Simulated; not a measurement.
Nudged elastic band run: ClH5O4Si

The input (input.yaml):

```yaml
crystal:
  periodic: [false, false, false]
  atoms:
    - { symbol: Si, position_ang: [-0.420921, -0.322307, 0.14544] }
    - { symbol: O, position_ang: [-0.677914, -0.373853, 1.749466] }
    - { symbol: H, position_ang: [-0.638233, 0.420771, 2.260166] }
    - { symbol: O, position_ang: [1.13409, 0.050918, -0.257673] }
    - { symbol: H, position_ang: [1.729477, -0.669071, -0.403628] }
    - { symbol: O, position_ang: [-1.366929, 0.845632, -0.481132] }
    - { symbol: H, position_ang: [-1.18977, 1.181562, -1.345197] }
    - { symbol: O, position_ang: [-0.687056, -1.816377, -0.448971] }
    - { symbol: H, position_ang: [-1.377439, -2.347012, -0.084166] }
    - { symbol: Cl, position_ang: [1.669006, 2.430702, 1.97726] }
    - { symbol: H, position_ang: [1.774889, 1.612134, 0.998639] }
basis:
  gaussian: { orbitals: def2-SVP }
hamiltonian:
  xc: hf
neb:
  order_check: false
  images: 5
  f_tol: 0.05
  max_iterations: 60
  final_atoms:
    - { symbol: Si, position_ang: [0.59842988, 0.02680882, -0.31312983] }
    - { symbol: O, position_ang: [-1.38461729, -0.08328563, 2.41893163] }
    - { symbol: H, position_ang: [-1.68462804, 0.46563199, 1.70451104] }
    - { symbol: O, position_ang: [0.99407295, -0.28418503, -1.85621597] }
    - { symbol: H, position_ang: [1.77347913, -0.76849518, -2.0793283] }
    - { symbol: O, position_ang: [-0.7428439, 0.96460327, -0.30351096] }
    - { symbol: H, position_ang: [-0.85190924, 1.6312151, -0.96495811] }
    - { symbol: O, position_ang: [0.33158711, -1.31640984, 0.53502331] }
    - { symbol: H, position_ang: [-0.17854758, -1.23254334, 1.33677591] }
    - { symbol: Cl, position_ang: [2.14295462, 1.1008171, 0.5562417] }
    - { symbol: H, position_ang: [-1.04877764, 0.50894175, 3.07586358] }
  initial_path:
    images:
      - { positions_ang: [[-0.420921, -0.322307, 0.14544], [-0.677914, -0.373853, 1.749466], [-0.638233, 0.420771, 2.260166], [1.13409, 0.050918, -0.257673], [1.729477, -0.669071, -0.403628], [-1.366929, 0.845632, -0.481132], [-1.18977, 1.181562, -1.345197], [-0.687056, -1.816377, -0.448971], [-1.377439, -2.347012, -0.084166], [1.669006, 2.430702, 1.97726], [1.774889, 1.612134, 0.998639]] }
      - { positions_ang: [[-0.27280385, -0.2223844, 0.09940394], [-0.48647662, -0.21558376, 1.84283934], [-0.76956848, 0.22603152, 2.28204039], [1.30257037, 0.01743053, -0.32212961], [1.80738613, -0.78123662, -0.43224389], [-1.15534038, 0.99984407, -0.5484027], [-1.35118845, 1.14108159, -1.21353379], [-0.70152475, -1.6870602, -0.47121876], [-1.32902965, -2.18073909, 0.02844249], [1.52806846, 2.26981643, 1.56248617], [1.37710722, 1.44589893, 1.28252042]] }
      - { positions_ang: [[-0.1246867, -0.12246179, 0.05336788], [-0.29503923, -0.05731452, 1.93621268], [-0.90090397, 0.03129204, 2.30391479], [1.47105075, -0.01605695, -0.38658622], [1.88529526, -0.89340223, -0.46085978], [-0.94375176, 1.15405614, -0.61567341], [-1.51260691, 1.10060118, -1.08187057], [-0.7159935, -1.5577434, -0.49346653], [-1.2806203, -2.01446618, 0.14105098], [1.38713092, 2.10893085, 1.14771235], [0.97932545, 1.27966387, 1.56640183]] }
      - { positions_ang: [[0.02343044, -0.02253919, 0.00733181], [-0.10360185, 0.10095472, 2.02958602], [-1.03223945, -0.16344745, 2.32578918], [1.63953112, -0.04954442, -0.45104282], [1.96320439, -1.00556785, -0.48947567], [-0.73216314, 1.30826821, -0.68294411], [-1.67402536, 1.06012076, -0.95020736], [-0.73046225, -1.42842661, -0.51571429], [-1.23221094, -1.84819328, 0.25365948], [1.24619338, 1.94804528, 0.73293852], [0.58154367, 1.1134288, 1.85028325]] }
      - { positions_ang: [[0.21509692, -0.00608985, -0.09948873], [-0.530607, 0.03954127, 2.15936789], [-1.24970232, 0.0462457, 2.11869646], [1.4243784, -0.12775796, -0.91943387], [1.89996263, -0.92654362, -1.01942654], [-0.7357234, 1.19371323, -0.55646639], [-1.39998666, 1.25048554, -0.95512427], [-0.37644579, -1.39108768, -0.16546843], [-0.88098982, -1.64297663, 0.61469829], [1.54511379, 1.66563588, 0.67403958], [0.03810323, 0.91193312, 2.25881002]] }
      - { positions_ang: [[0.4067634, 0.01035948, -0.20630928], [-0.95761214, -0.02187218, 2.28914976], [-1.46716518, 0.25593884, 1.91160375], [1.20922567, -0.2059715, -1.38782492], [1.83672088, -0.8475194, -1.54937742], [-0.73928365, 1.07915825, -0.42998868], [-1.12594795, 1.44085032, -0.96004119], [-0.02242934, -1.35374876, 0.18477744], [-0.5297687, -1.43775998, 0.9757371], [1.84403421, 1.38322649, 0.61514064], [-0.5053372, 0.71043743, 2.6673368]] }
      - { positions_ang: [[0.59842988, 0.02680882, -0.31312983], [-1.38461729, -0.08328563, 2.41893163], [-1.68462804, 0.46563199, 1.70451104], [0.99407295, -0.28418503, -1.85621597], [1.77347913, -0.76849518, -2.0793283], [-0.7428439, 0.96460327, -0.30351096], [-0.85190924, 1.6312151, -0.96495811], [0.33158711, -1.31640984, 0.53502331], [-0.17854758, -1.23254334, 1.33677591], [2.14295462, 1.1008171, 0.5562417], [-1.04877764, 0.50894175, 3.07586358]] }
```

Run as:

```bash
$ dft run input.yaml --threads 2 --pin off --max-ram 3072MiB --backend cpu --events-out ev --progress --plain --runs-dir out
```

Output, in part (warnings, iteration lines, the closing report on the highest movable image, with atoms numbered from 0):

```
NEB end point (image 0): max|allowed force component| = 1.053e-2 eV/Å (the criterion of neb.relax_end_points is 1.000e-2)
NEB end point (image 6): max|allowed force component| = 2.321e-2 eV/Å (the criterion of neb.relax_end_points is 1.000e-2)
NEB iter   1: max|band force component| = 4.532e1 eV/Å  barrier→ = 13.8787 eV  barrier← = 13.9083 eV  Δτ_max = 0.1990 Å  (203 SCF iters)
NEB iter   2: max|band force component| = 7.661e0 eV/Å  barrier→ = 3.4047 eV  barrier← = 3.4343 eV  Δτ_max = 0.2000 Å  (138 SCF iters)
NEB iter   3: max|band force component| = 4.232e0 eV/Å  barrier→ = 2.6272 eV  barrier← = 2.6568 eV  Δτ_max = 0.2000 Å  (137 SCF iters)
NEB iter   4: max|band force component| = 2.715e0 eV/Å  barrier→ = 2.4672 eV  barrier← = 2.4968 eV  Δτ_max = 0.2000 Å  (148 SCF iters)
NEB iter   5: max|band force component| = 1.985e0 eV/Å  barrier→ = 2.0844 eV  barrier← = 2.1140 eV  Δτ_max = 0.2000 Å  (134 SCF iters)
NEB iter   6: max|band force component| = 2.383e0 eV/Å  barrier→ = 1.7037 eV  barrier← = 1.7333 eV  Δτ_max = 0.1023 Å  (137 SCF iters)
NEB iter   7: max|band force component| = 8.548e-1 eV/Å  barrier→ = 1.7156 eV  barrier← = 1.7452 eV  Δτ_max = 0.1973 Å  (118 SCF iters)
NEB iter   8: max|band force component| = 9.077e-1 eV/Å  barrier→ = 1.7731 eV  barrier← = 1.8027 eV  Δτ_max = 0.1009 Å  (132 SCF iters)
NEB iter   9: max|band force component| = 1.037e0 eV/Å  barrier→ = 1.7314 eV  barrier← = 1.7610 eV  Δτ_max = 0.0508 Å  (118 SCF iters)
NEB iter  10: max|band force component| = 5.850e-1 eV/Å  barrier→ = 1.6835 eV  barrier← = 1.7131 eV  Δτ_max = 0.0503 Å  (114 SCF iters)
NEB iter  11: max|band force component| = 3.477e-1 eV/Å  barrier→ = 1.6858 eV  barrier← = 1.7154 eV  CI = image 3  Δτ_max = 0.0502 Å  (115 SCF iters)
NEB iter  12: max|band force component| = 5.722e-1 eV/Å  barrier→ = 1.7228 eV  barrier← = 1.7524 eV  CI = image 3  Δτ_max = 0.0502 Å  (112 SCF iters)
NEB iter  13: max|band force component| = 5.729e-1 eV/Å  barrier→ = 1.7604 eV  barrier← = 1.7900 eV  CI = image 3  Δτ_max = 0.1015 Å  (114 SCF iters)
NEB iter  14: max|band force component| = 6.001e-1 eV/Å  barrier→ = 1.8411 eV  barrier← = 1.8707 eV  CI = image 3  Δτ_max = 0.1969 Å  (123 SCF iters)
NEB iter  15: max|band force component| = 5.445e-1 eV/Å  barrier→ = 1.9649 eV  barrier← = 1.9944 eV  CI = image 3  Δτ_max = 0.1988 Å  (133 SCF iters)
NEB iter  16: max|band force component| = 4.019e-1 eV/Å  barrier→ = 1.9852 eV  barrier← = 2.0148 eV  CI = image 3  Δτ_max = 0.1540 Å  (126 SCF iters)
NEB iter  17: max|band force component| = 5.694e-1 eV/Å  barrier→ = 1.9667 eV  barrier← = 1.9963 eV  CI = image 3  Δτ_max = 0.0767 Å  (132 SCF iters)
NEB iter  18: max|band force component| = 3.427e-1 eV/Å  barrier→ = 1.9572 eV  barrier← = 1.9868 eV  CI = image 3  Δτ_max = 0.0773 Å  (131 SCF iters)
NEB iter  19: max|band force component| = 3.007e-1 eV/Å  barrier→ = 1.9474 eV  barrier← = 1.9770 eV  CI = image 3  Δτ_max = 0.0386 Å  (120 SCF iters)
NEB iter  20: max|band force component| = 1.279e-1 eV/Å  barrier→ = 1.9440 eV  barrier← = 1.9736 eV  CI = image 3  Δτ_max = 0.0774 Å  (132 SCF iters)
NEB iter  21: max|band force component| = 1.387e-1 eV/Å  barrier→ = 1.9425 eV  barrier← = 1.9721 eV  CI = image 3  Δτ_max = 0.0385 Å  (119 SCF iters)
NEB iter  22: max|band force component| = 1.303e-1 eV/Å  barrier→ = 1.9402 eV  barrier← = 1.9698 eV  CI = image 3  Δτ_max = 0.0384 Å  (118 SCF iters)
NEB iter  23: max|band force component| = 1.187e-1 eV/Å  barrier→ = 1.9370 eV  barrier← = 1.9666 eV  CI = image 3  Δτ_max = 0.0385 Å  (130 SCF iters)
NEB iter  24: max|band force component| = 1.521e-1 eV/Å  barrier→ = 1.9323 eV  barrier← = 1.9619 eV  CI = image 3  Δτ_max = 0.0384 Å  (129 SCF iters)
NEB iter  25: max|band force component| = 1.775e-1 eV/Å  barrier→ = 1.9259 eV  barrier← = 1.9555 eV  CI = image 3  Δτ_max = 0.0768 Å  (119 SCF iters)
NEB iter  26: max|band force component| = 2.112e-1 eV/Å  barrier→ = 1.9091 eV  barrier← = 1.9387 eV  CI = image 3  Δτ_max = 0.1560 Å  (118 SCF iters)
NEB iter  27: max|band force component| = 3.540e-1 eV/Å  barrier→ = 1.8720 eV  barrier← = 1.9016 eV  CI = image 3  Δτ_max = 0.0768 Å  (121 SCF iters)
NEB iter  28: max|band force component| = 2.209e-1 eV/Å  barrier→ = 1.8532 eV  barrier← = 1.8828 eV  CI = image 3  Δτ_max = 0.0776 Å  (132 SCF iters)
NEB iter  29: max|band force component| = 3.262e-1 eV/Å  barrier→ = 1.8378 eV  barrier← = 1.8673 eV  CI = image 3  Δτ_max = 0.0774 Å  (120 SCF iters)
NEB iter  30: max|band force component| = 4.367e-1 eV/Å  barrier→ = 1.8287 eV  barrier← = 1.8583 eV  CI = image 3  Δτ_max = 0.0763 Å  (116 SCF iters)
NEB iter  31: max|band force component| = 3.105e-1 eV/Å  barrier→ = 1.8199 eV  barrier← = 1.8495 eV  CI = image 3  Δτ_max = 0.0771 Å  (121 SCF iters)
NEB iter  32: max|band force component| = 2.169e-1 eV/Å  barrier→ = 1.8165 eV  barrier← = 1.8461 eV  CI = image 3  Δτ_max = 0.0772 Å  (122 SCF iters)
NEB iter  33: max|band force component| = 1.536e-1 eV/Å  barrier→ = 1.8134 eV  barrier← = 1.8430 eV  CI = image 3  Δτ_max = 0.0773 Å  (121 SCF iters)
NEB iter  34: max|band force component| = 1.789e-1 eV/Å  barrier→ = 1.8107 eV  barrier← = 1.8403 eV  CI = image 3  Δτ_max = 0.0386 Å  (118 SCF iters)
NEB iter  35: max|band force component| = 1.641e-1 eV/Å  barrier→ = 1.8091 eV  barrier← = 1.8387 eV  CI = image 3  Δτ_max = 0.0384 Å  (116 SCF iters)
NEB iter  36: max|band force component| = 1.450e-1 eV/Å  barrier→ = 1.8086 eV  barrier← = 1.8382 eV  CI = image 3  Δτ_max = 0.0385 Å  (117 SCF iters)
NEB iter  37: max|band force component| = 1.208e-1 eV/Å  barrier→ = 1.8083 eV  barrier← = 1.8379 eV  CI = image 3  Δτ_max = 0.0381 Å  (117 SCF iters)
NEB iter  38: max|band force component| = 1.093e-1 eV/Å  barrier→ = 1.8081 eV  barrier← = 1.8377 eV  CI = image 3  Δτ_max = 0.0388 Å  (119 SCF iters)
NEB iter  39: max|band force component| = 7.840e-2 eV/Å  barrier→ = 1.8080 eV  barrier← = 1.8376 eV  CI = image 3  Δτ_max = 0.0385 Å  (117 SCF iters)
NEB iter  40: max|band force component| = 6.871e-2 eV/Å  barrier→ = 1.8080 eV  barrier← = 1.8376 eV  CI = image 3  Δτ_max = 0.0385 Å  (109 SCF iters)
NEB iter  41: max|band force component| = 2.716e-1 eV/Å  barrier→ = 1.8080 eV  barrier← = 1.8376 eV  CI = image 3  Δτ_max = 0.0194 Å  (108 SCF iters)
NEB iter  42: max|band force component| = 8.871e-2 eV/Å  barrier→ = 1.8080 eV  barrier← = 1.8376 eV  CI = image 3  Δτ_max = 0.0385 Å  (107 SCF iters)
NEB iter  43: max|band force component| = 6.359e-2 eV/Å  barrier→ = 1.8080 eV  barrier← = 1.8376 eV  CI = image 3  Δτ_max = 0.0385 Å  (102 SCF iters)
NEB iter  44: max|band force component| = 5.807e-2 eV/Å  barrier→ = 1.8080 eV  barrier← = 1.8376 eV  CI = image 3  Δτ_max = 0.0385 Å  (109 SCF iters)
NEB iter  45: max|band force component| = 4.653e-2 eV/Å  barrier→ = 1.8080 eV  barrier← = 1.8376 eV  CI = image 3  Δτ_max = 0.0000 Å  (245 SCF iters)
Total energy: -28584.78821644 eV, -1050.4715914887 hartree
Atom 0 at     0.066114     0.115143     0.064474 Å, force     0.000079    -0.000152    -0.001777 eV/Å
Atom 1 at    -0.126458     0.159878     1.842812 Å, force    -0.000110     0.001021     0.002247 eV/Å
Atom 2 at    -1.002648     0.079907     2.206159 Å, force     0.000032    -0.000375    -0.000222 eV/Å
Atom 3 at     1.548503    -0.394797    -0.336377 Å, force     0.000157     0.000194     0.000420 eV/Å
Atom 4 at     1.609098    -1.123509    -0.935139 Å, force    -0.000206     0.000027    -0.000157 eV/Å
Atom 5 at    -0.778568     1.256982    -0.709190 Å, force     0.000254    -0.000291     0.000177 eV/Å
Atom 6 at    -1.516058     0.930479    -1.204748 Å, force    -0.000074     0.000131    -0.000043 eV/Å
Atom 7 at    -0.941120    -1.188707    -0.160814 Å, force    -0.000780    -0.000043    -0.000378 eV/Å
Atom 8 at    -0.678611    -2.056907     0.099613 Å, force     0.000584     0.000163     0.000356 eV/Å
Atom 9 at     1.379955     2.207540     1.173886 Å, force    -0.000050    -0.000123     0.000270 eV/Å
Atom 10 at     0.388994     1.027090     2.069528 Å, force     0.000115    -0.000551    -0.000891 eV/Å
Dipole moment:    -0.947175    -1.361597     0.067681 e Å
```

The run converged. Neighbouring images differ by up to 1.7 eV, so the band resolves the path poorly. A vibrational analysis at the climbing image gives one clearly imaginary mode, 288i cm⁻¹: a first-order saddle point. The orbitals stay closed-shell, which can raise the energy where a bond breaks towards radicals; this wasn't checked here.

Final band (atoms are numbered from 1 in the order of the input):

```json
{"image": "0", "path coordinate (Å)": "0.00", "energy (eV)": "0.00", "Si1–O2 (Å)": "1.63", "Cl10–H11 (Å)": "1.28", "Si1–Cl10 (Å)": "3.91"}
{"image": "1", "path coordinate (Å)": "1.73", "energy (eV)": "0.09", "Si1–O2 (Å)": "1.64", "Cl10–H11 (Å)": "1.27", "Si1–Cl10 (Å)": "4.30"}
{"image": "2", "path coordinate (Å)": "3.46", "energy (eV)": "0.15", "Si1–O2 (Å)": "1.64", "Cl10–H11 (Å)": "1.28", "Si1–Cl10 (Å)": "4.02"}
{"image": "3", "path coordinate (Å)": "5.18", "energy (eV)": "1.81", "Si1–O2 (Å)": "1.79", "Cl10–H11 (Å)": "1.78", "Si1–Cl10 (Å)": "2.71"}
{"image": "4", "path coordinate (Å)": "7.41", "energy (eV)": "0.46", "Si1–O2 (Å)": "3.28", "Cl10–H11 (Å)": "2.34", "Si1–Cl10 (Å)": "2.08"}
{"image": "5", "path coordinate (Å)": "9.65", "energy (eV)": "-0.01", "Si1–O2 (Å)": "3.57", "Cl10–H11 (Å)": "2.91", "Si1–Cl10 (Å)": "2.07"}
{"image": "6", "path coordinate (Å)": "11.88", "energy (eV)": "-0.03", "Si1–O2 (Å)": "3.38", "Cl10–H11 (Å)": "4.11", "Si1–Cl10 (Å)": "2.07"}
```

Run time: 3.4 min on 2 threads of Intel(R) Xeon(R) 6975P-C (Granite Rapids) (shared host), peak memory 0.28 GiB.
